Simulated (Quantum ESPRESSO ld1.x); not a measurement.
Values are calculated unless marked as measured or tabulated.
Question: Fm40+, 60 electrons, occupied as [Kr] 4d10 4f14. Level of theory: Dirac Kohn-Sham, PBEsol, spin-unpolarised, spherical densities, point nucleus (ld1.x of Quantum ESPRESSO 7.5). Some entries of the table are withheld. Estimate them.

| orbital | occ. | eigenvalue (eV) | <r> (bohr) |
|---|---|---|---|
| 1s1/2 | 2 | -143972 | 0.01197 |
| 2s1/2 | 2 | (1) | 0.04935 |
| 2p1/2 | 2 | -27996.0 | 0.03947 |
| 2p3/2 | 4 | -22135.3 | 0.05086 |
| 3s1/2 | 2 | (2) | 0.1289 |
| 3p1/2 | 2 | -8083.82 | 0.1205 |
| 3p3/2 | 4 | -6697.04 | 0.1408 |
| 3d3/2 | 4 | -6070.02 | 0.1207 |
| 3d5/2 | 6 | -5803.11 | 0.1265 |
| 4s1/2 | 2 | -3222.17 | 0.2755 |
| 4p1/2 | 2 | -3030.61 | 0.2721 |
| 4p3/2 | 4 | -2641.86 | 0.3085 |
| 4d3/2 | 4 | -2346.92 | 0.3002 |
| 4d5/2 | 6 | -2276.35 | 0.3102 |
| 4f5/2 | 6 | -1890.64 | 0.2885 |
| 4f7/2 | 8 | -1870.26 | 0.2930 |

Answer: 
(1) 2s1/2 eigenvalue (eV): -28919.0
(2) 3s1/2 eigenvalue (eV): -8499.28

Run time: the calculation behind this took 0.66 s (wall time) on one thread (processor not recorded).
